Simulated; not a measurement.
Values are calculated unless marked as measured or tabulated.
All-electron atom: the astatine ion At+ in [Hg] 6p4.

Code: a radial shooting solver on a logarithmic mesh with Libxc functionals. Model: Dirac Kohn-Sham, BLYP, spin-unpolarised, spherical densities, point nucleus; open shells fill j = l - 1/2 first.

Energy parts (eV):
| part | energy |
|---|---|
| total | -623915.72 |
| kinetic | 737001.51 |
| electron-nucleus | -1587209.75 |
| Hartree | 237629.05 |
| exchange-correlation | -11336.52 |

Orbitals (lengths in bohr, moments of r in powers of bohr):
| orbital | occ. | eigenvalue (eV) | <r> | <1/r> |
|---|---|---|---|---|
| 1s1/2 | 2 | -95775.11 | 0.01528 | 107.4 |
| 2s1/2 | 2 | -17352.79 | 0.06355 | 26.72 |
| 2p1/2 | 2 | -16685.16 | 0.05195 | 26.64 |
| 2p3/2 | 4 | -14083.69 | 0.06125 | 20.80 |
| 3s1/2 | 2 | -4239.005 | 0.1652 | 9.780 |
| 3p1/2 | 2 | -3937.309 | 0.1559 | 9.683 |
| 3p3/2 | 4 | -3350.856 | 0.1728 | 8.149 |
| 3d3/2 | 4 | -2860.995 | 0.1498 | 8.051 |
| 3d5/2 | 6 | -2737.718 | 0.1548 | 7.719 |
| 4s1/2 | 2 | -1004.204 | 0.3630 | 4.167 |
| 4p1/2 | 2 | -871.9713 | 0.3632 | 4.055 |
| 4p3/2 | 4 | -725.4835 | 0.3983 | 3.525 |
| 4d3/2 | 4 | -511.5522 | 0.4000 | 3.334 |
| 4d5/2 | 6 | -484.2512 | 0.4111 | 3.218 |
| 4f5/2 | 6 | -205.4446 | 0.4150 | 2.905 |
| 4f7/2 | 8 | -198.9501 | 0.4209 | 2.861 |
| 5s1/2 | 2 | -194.0009 | 0.7890 | 1.772 |
| 5p1/2 | 2 | -146.7738 | 0.8346 | 1.653 |
| 5p3/2 | 4 | -116.8800 | 0.9206 | 1.458 |
| 5d3/2 | 4 | -49.9039 | 1.102 | 1.197 |
| 5d5/2 | 6 | -45.9840 | 1.139 | 1.153 |
| 6s1/2 | 2 | -27.2238 | 1.929 | 0.6741 |
| 6p1/2 | 2 | -16.4736 | 2.286 | 0.5627 |
| 6p3/2 | 2 | -13.1640 | 2.594 | 0.4890 |

The highest occupied level is 6p3/2 at -13.164 eV. For comparison, the ionisation energy in NIST's Atomic Spectra Database is 17.88 eV (semi-empirical). In exact Kohn-Sham theory the highest level is minus the ionisation energy, but local and semilocal functionals leave it too shallow, through self-interaction and a potential that decays too fast; potentials with the right tail come closer. The density falls to 0.001 e/bohr^3 at r = 4.31 bohr. Summed over all electrons, <r^2> = 63.53 bohr^2, which gives a Langevin (diamagnetic) susceptibility term of -50.3 x 10^-6 cm^3/mol.

Beside tabulated values, note that spin-unpolarised runs miss the spin-polarisation part of the exchange energy of open shells.

The run behind this took 0.18 s of wall time on one thread (processor not recorded).
